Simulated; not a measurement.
Reactions of `[OH][SnH2][SiH2]Cl`.

Gas-phase electronic energies from the program, PBE0-D4/def2-TZVP geometries. CBS: MP2 limit from def2 TZ/QZ plus the TZ coupled-cluster correction, frozen cores. This one scheme is used for every species, atoms too. DFT in def2-TZVPP. No spin–orbit coupling; open shells (•) take unrestricted orbitals. Spin–orbit coupling would lower the free atoms: a little for Cl, O, Si; strongly for Sn. Elements past krypton have def2 core potentials. Bonds to Ga, Sn are less sure, by a few kJ/mol each and by 10 to 20 or more in all where they break to atoms, as the def2 sets lack core-valence functions. Scalar relativity is left out up to krypton. One conformer a species, not always the lowest. Close contacts that the SMILES don't draw, and that count in the energies: Ga···Cl 2.78 Å in `Cl[SiH2][CH2][GaH2]`.

| reaction | B2PLYP (kcal/mol) | ωB97M-V (kcal/mol) | r2SCAN-D4 (kcal/mol) | CCSD/CBS(def2) (kcal/mol) | CCSD(T)/CBS(def2) (kcal/mol) |
| --- | --- | --- | --- | --- | --- |
| `[OH][SnH2][SiH2]Cl` + `BN([SiH3])[SiH2]Cl` → `[SiH3]N([SiH2]Cl)[SiH2]Cl` + `[BH2][SnH2][OH]` | 23.6 | 21.7 | 23.1 | 21.0 | 21.3 |
| `[OH][SnH2][SiH2]Cl` + CH₃OH → `C[O][SnH2][OH]` + `[SiH3]Cl` | -1.9 | -0.9 | -0.3 | -1.5 | -1.4 |
| `[OH][SnH2][SiH2]Cl` + `O[CH2][GaH2]` → `Cl[SiH2][CH2][GaH2]` + `[OH][SnH2][OH]` | -38.1 | -39.1 | -39.4 | -39.1 | -40.2 |
| `[OH][SnH2][SiH2]Cl` + `BNCC` → `[BH2][SnH2][OH]` + `CCN[SiH2]Cl` | 29.7 | 29.0 | 30.6 | 27.8 | 28.5 |
| `[OH][SnH2][SiH2]Cl` + H–F → `[OH][SnH2][F]` + `[SiH3]Cl` | -13.7 | -12.6 | -12.4 | -11.4 | -10.8 |
| `[OH][SnH2][SiH2]Cl` + `CC(C)CO` → `O[CH2][SnH2][OH]` + `CC(C)[SiH2]Cl` | 6.3 | 5.6 | 7.4 | 6.1 | 6.0 |
| `[OH][SnH2][SiH2]Cl` → Cl• + 5 H• + O• + Si• + Sn• | 599.2 | 612.1 | 611.7 | 609.0 | 618.5 |
| `[OH][SnH2][SiH2]Cl` + `C[Si]1(Cl)CN1` → `[CH3][SnH2][SiH2]Cl` + `O[Si]1(Cl)CN1` | -15.7 | -16.0 | -15.1 | -16.6 | -16.2 |
| `[OH][SnH2][SiH2]Cl` + CH₃NH₂ → `C[NH][SnH2][OH]` + `[SiH3]Cl` | 3.4 | 4.0 | 5.2 | 3.5 | 3.3 |
| `[OH][SnH2][SiH2]Cl` + `O[SiH3]` → `O[SiH2][SiH2]Cl` + `[OH][SnH3]` | 6.5 | 6.0 | 5.4 | 6.9 | 6.8 |

Largest T1 diagnostic: 0.014, for `[OH][SnH2][F]`.

Wall times of runs on species here (2 to 15 atoms): PBE0-D4/def2-TZVPP single point (25 runs), 0.15 to 4.2 s each on 2 to 4 threads, plus one NVIDIA H100 GPU for one of the runs; B97M-V/def2-TZVPP single point (16 runs), 0.45 to 12 s each on 2 to 4 threads; PBE0-D4/def2-TZVP relaxation (25 runs), 0.76 to 76 s each on 2 to 4 threads, plus one NVIDIA H100 GPU for 2 of the runs; CCSD(T)/def2-TZVPP single point (25 runs), 0.25 s to 8.4 min each on 2 to 4 threads, plus one NVIDIA H100 GPU for 3 of the runs. They ran on various AMD EPYC, Arm Neoverse and Intel Xeon processors (where recorded). Some hosts and some GPUs were shared with other jobs. The program was a development build.
